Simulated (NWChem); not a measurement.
System meant: InH₃OCl₂; SMILES of its parts O.[Cl][InH][Cl]

The following NWChem deck was run.

```
start job
memory heap 200 mb stack 900 mb global 1100 mb
geometry units angstroms noautoz
  In     0.130240    -0.000037     0.573289
  H      0.416018    -0.000596     2.252581
  Cl    -0.435320     1.954066    -0.657042
  Cl    -0.431227    -1.954171    -0.658915
  O      2.099086     0.002289    -0.666874
  H      1.956682    -0.770093    -1.239126
  H      1.955507     0.774855    -1.238532
end
basis spherical
  * library def2-svp
end
dft
  xc pbe0
  iterations 150
  mulliken
end
task dft energy
```

End of the output:

```
             Grid Information
             ----------------
          Grid used for XC integration:  medium
          Radial quadrature: Mura-Knowles
          Angular quadrature: Lebedev.
          Tag              B.-S. Rad. Rad. Pts. Rad. Cut. Ang. Pts.
          ---              ---------- --------- --------- ---------
          In                  1.55      123           9.0       590
          H                   0.35       45          11.0       434
          Cl                  1.00       88          10.0       590
          O                   0.60       49          10.0       434
          Grid pruning is: on
          Number of quadrature shells:   350
          Spatial weights used:  Erf1

          Convergence Information
          -----------------------
          Convergence aids based upon iterative change in
          total energy or number of iterations.
          Levelshifting, if invoked, occurs when the
          HOMO/LUMO gap drops below (HL_TOL):  1.00D-02
          DIIS, if invoked, will attempt to extrapolate
          using up to (NFOCK): 10 stored Fock matrices.

                    Damping( 0%)  Levelshifting(0.5)       DIIS
                  --------------- ------------------- ---------------
          dE  on:    start            ASAP                start
          dE off:    2 iters        150 iters           150 iters

      Screening Tolerance Information
      -------------------------------
          Density screening/tol_rho:  1.00D-10
          AO Gaussian exp screening on grid/accAOfunc:  14
          CD Gaussian exp screening on grid/accCDfunc:  20
          XC Gaussian exp screening on grid/accXCfunc:  20
          Schwarz screening/accCoul:  1.00D-08

      Superposition of Atomic Density Guess
      -------------------------------------

      charge =      49.0 In (Indium)

      symmetry species            s     p     d     f
      number of basis functions =10     7     6
      number of cont. functions = 4     4     2
      number of closed shells   = 5     3     2
      number of open shells     = 0     1     0
      open shell occupation     = 0     1     0
 ------------------------------------------------------------------------
 atomscf:atomd: error in atom scf                   0
 ------------------------------------------------------------------------
 ------------------------------------------------------------------------
  current input line :
    20: task dft energy
 ------------------------------------------------------------------------
 ------------------------------------------------------------------------
 This error has not yet been assigned to a category
 ------------------------------------------------------------------------
 For more information see the NWChem manual at https://nwchemgit.github.io

0:atomscf:atomd: error in atom scf:Received an Error in Communication
```

Question: Can this run be used? If not, why, and what is the fix?

Answer: The program stopped with an error. Cause: the def2 basis of a heavy element holds valence functions alone and wants its effective core potential (without it all electrons must fit into that basis). This input runs:
```
start job
memory heap 200 mb stack 900 mb global 1100 mb
geometry units angstroms noautoz
  In     0.130240    -0.000037     0.573289
  H      0.416018    -0.000596     2.252581
  Cl    -0.435320     1.954066    -0.657042
  Cl    -0.431227    -1.954171    -0.658915
  O      2.099086     0.002289    -0.666874
  H      1.956682    -0.770093    -1.239126
  H      1.955507     0.774855    -1.238532
end
basis spherical
  * library def2-svp
end
ecp
  In library def2-ecp
end
dft
  xc pbe0
  iterations 150
  mulliken
end
task dft energy
```
It converges to -1186.94398 Ha (PBE0/def2-SVP with def2 effective core potentials on In).
